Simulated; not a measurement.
Program: an electronic-structure code. Geometries: PBE0-D4/def2-TZVP. ΔE: electronic, gas phase. CBS: MP2 limit from def2 TZ/QZ plus the TZ coupled-cluster correction, frozen cores. This one scheme is used for every species. DFT in def2-TZVPP. def2 core potentials past Kr. For Sn outer-core shells are correlated without core-valence functions, which leaves a few kJ/mol of doubt a bond. One conformer a species, not always the lowest.

Reaction (cleavage of the Si–Sn bond): `O=C[SiH2][SnH2][OH]` + H–F → `O=C[SiH2]F` + `[OH][SnH3]`

```
        level  ΔE (kJ/mol)
      ωB97M-V        -97.3
       revPBE        -83.3
 HF/CBS(def2)       -134.2
MP2/CBS(def2)        -87.8
```

**Question.** What does CCSD(T)/CBS give? (Best estimate.)

**Answer.** The program gave: -87.2 kJ/mol. The listed levels differ from it by -10.1, 3.9, -47.0, -0.6 kJ/mol.

Largest T1 diagnostic among the species: 0.015.

From BLYP to BHLYP (50 % exact exchange), in def2-TZVPP and without D4, ΔE moves by −10.5 kJ/mol. In def2-TZVPP, CCSD(T) changes the Hartree–Fock value by +38.3 kJ/mol (the triples alone add +6.1 kJ/mol) and MP2 changes it by +37.7 kJ/mol. The D4 term adds +12.6 kJ/mol with B3LYP and +7.2 kJ/mol with PBE0; it sums over pairs of atoms, weighted by their polarisabilities, and B3LYP, whose exchange is more repulsive, gets the larger term.

CCSD(T)/CBS has its own doubt, a few kJ/mol and more with outer-core shells, so smaller differences from it don't rank the levels.

B3LYP here is the variant with VWN-RPA as its local correlation; programs differ in this.

Wall-clock times of runs on species here (2 to 11 atoms): PBE0-D4/def2-TZVPP single point (4 runs), 0.15 to 3.1 s each; wB97M-V/def2-TZVPP single point (4 runs), 0.55 to 12 s each; PBE0-D4/def2-TZVP relaxation (4 runs), 0.76 to 84 s each; PBE0-D4/def2-TZVP vibrational analysis (4 runs), 1.2 s to 2.8 min each. They ran on 2 to 4 threads of various AMD EPYC and Arm Neoverse processors (where recorded). Some hosts were shared, so the times are rough. The program was a development build.
